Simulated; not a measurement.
Charge is removed step by step from the 4p down level of the seaborgium ion Sg+, starting from [Ar] 3d10 4s2 4p(up 3, down 3) 4d10 4f14 5s2 5p6 5d10 5f14 6s2 6p6 6d3 7s2. Calculated with a radial shooting solver on a logarithmic mesh with Libxc functionals: scalar-relativistic Kohn-Sham, BLYP, spin-polarised, spherical densities, point nucleus; open shells are filled with parallel spins first (spin-orbit coupling, left out, can overturn this in heavy ions).

| removed (e) | E - E(0) (eV) | eigenvalue (eV) | E minus straight line (eV) |
|---|---|---|---|
| 0 | 0.000 | -1763.7 | 0.000 |
| 0.25 | 441.11 | -1774.0 | -3.921 |
| 0.5 | 884.81 | -1784.4 | -5.251 |
| 0.75 | 1331.1 | -1795.0 | -3.955 |
| 1 | 1780.1 | -1805.7 | 0.000 |

Removing the whole electron costs 1780.1 eV by Delta-SCF, against 1763.7 eV from minus the eigenvalue at the starting occupation. Slater's transition state (half an electron removed) gives 1784.4 eV. Integrating minus the eigenvalue over the occupation (Janak's theorem) gives 1784.5 eV. In this scalar-relativistic scheme the density is built from large components alone, so the theorem holds only approximately. The mean slope of the eigenvalue, de/dn, is 42.0 eV per electron.

Time and hardware: 5 timed runs behind this needed 0.51 to 0.55 s of wall time each (median 0.51 s), on one thread (processor not recorded).
